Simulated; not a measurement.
# Redistribution: C3H7I + C2H6S → C3H8S + C2H5I

Species: C3H7I (2-iodopropane) `CC(C)I`, singlet; C2H6S (ethanethiol) `CCS`, singlet; C3H8S (2-propanethiol) `CC(C)S`, singlet; C2H5I (iodoethane) `CCI`, singlet. The partners trade I for SH; both sit on C, so the bond types are kept.

Shapes, held fixed at every level: PBE0-D4/def2-TZVP. Flexible molecules stand in one conformer, not always the lowest. Programs: an electronic-structure code. The zero-point and thermal change to 298 K, harmonic and unscaled (PBE0-D4/def2-TZVP), is -0.3 kJ/mol.

**The experiment to reproduce.** Tabulated heats of formation (Active Thermochemical Tables, CRC Handbook of Chemistry and Physics): C3H7I -40.3 (CRC); C2H6S -46.1 (CRC); C3H8S -76.2 (CRC); C2H5I -7.1 (ATcT) kJ/mol, which give ΔH(298 K) = +3.1 kJ/mol.

```
              level                    kind  ΔH (kJ/mol)  computed − measured
      HF/def2-TZVPP            Hartree–Fock         +0.2                 -3.0
  PBE-D4/def2-TZVPP                     GGA         +1.4                 -1.8
BHLYP-D4/def2-TZVPP           global hybrid         +1.3                 -1.9
 wB97X-V/def2-TZVPP  range-separated hybrid         +0.2                 -3.0
  B2PLYP/def2-TZVPP           double hybrid         +1.1                 -2.0
      CCSD/def2-SVP   coupled cluster or CI         -0.9                 -4.0
    CCSD/def2-TZVPP   coupled cluster or CI         +0.8                 -2.4
 CCSD(T)/def2-TZVPP   coupled cluster or CI         +1.0                 -2.1
```

Nearest: PBE-D4/def2-TZVPP (-1.8); farthest: CCSD/def2-SVP (-4.0). 8 of 8 levels lie within 10 kJ/mol. The heats of C3H7I come from older tables and can be uncertain by 10 kJ/mol or more. For atoms past krypton def2 sets carry core potentials with scalar relativity. Correlated rows may include outer-core shells of I, which these sets cover unevenly.

Run times: 28 timed runs behind this (inputs of 8 to 12 atoms) took 1.1 s to 2.6 min of wall time each (median 3.5 s), on 4 threads of Arm Neoverse V2 or Intel Xeon Platinum 8259CL (where recorded). Of these: PBE-D4/def2-TZVPP single point (4 runs), 1.4 to 2 s each; CCSD(T)/def2-SVP single point (4 runs), 1.1 to 5.5 s each; wB97X-V/def2-TZVPP single point (4 runs), 3.7 to 6.5 s each; PBE0-D4/def2-TZVP vibrational analysis (4 runs), 50 s to 2 min each. Each time covers all that its run computed. Some hosts were shared, and the program was a development build.
